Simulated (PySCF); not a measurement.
Bonds: Zn1-C2, Zn1-C6, Zn1-N10, Zn1-N21, N10-C11, N10-C15, C11-C12, C12-C13, C13-C14, C14-C15, N21-C22, N21-C26, C22-C23, C23-C24, C24-C25, C25-C26. C2 carries H3, H4, H5; C6 carries H7, H8, H9; C11 carries H16; C12 carries H17; C13 carries H18; C14 carries H19; C15 carries H20; C22 carries H27; C23 carries H28; C24 carries H29; C25 carries H30; C26 carries H31.

No solvent, a single conformation, one averaged value for each set of equivalent atoms, relativity neglected. PBE0-D3(BJ)/def2-SVP structure; NMR shieldings at B3LYP/pcSseg-1 (pcSseg-2 on Zn)/GIAO; PySCF 2.14.

Referencing at the same level of theory: ¹³C, ¹H against TMS; ¹⁵N vs NH3.

| atoms | nucleus | count | δ (ppm) |
| --- | --- | --- | --- |
| C11/C15/C22/C26 | ¹³C | 4 | 155.2 |
| C2/C6 | ¹³C | 2 | -21.2 |
| H16/H20/H27/H31 | ¹H | 4 | ? |
| C13/C24 | ¹³C | 2 | 143.0 |
| N10/N21 | ¹⁵N | 2 | 339.8 |
| C12/C14/C23/C25 | ¹³C | 4 | ? |
| H17/H19/H28/H30 | ¹H | 4 | 7.12 |
| H3/H4/H5/H7/H8/H9 | ¹H | 6 | ? |
| H18/H29 | ¹H | 2 | 7.52 |

**Question.** Complete the table.

**Answer.** 
- C12/C14/C23/C25: 129.4 ppm, carbon bonded to 2 C, H
- H16/H20/H27/H31: 8.92 ppm, hydrogen on a carbon bonded to C, N
- H3/H4/H5/H7/H8/H9: -0.65 ppm, hydrogen on a carbon bonded to Zn

Shifts are as computed, not scaled to solution data. Of 1328 compounds with measured shifts, 309 miss one by over three times the rms of a fit or turn the order of signals round; such compounds aren't used in these exercises. Signals without a measured value on file couldn't be tested in this way. Experimental scales use liquid or dissolved standards, which lie at an offset from isolated NH3 (liquid NH3: subtract about 20 ppm). Unscaled 15N shifts of sp2 nitrogen often come out too high even then, by a few to some tens of ppm.

The B3LYP/pcSseg-1 Zn:pcSseg-2 NMR shielding run behind this (31 atoms in its input) took 76 s (wall time) on 2 threads of Intel Xeon 6975P-C, with a peak memory of 3.2 GiB. The host was shared with other jobs.
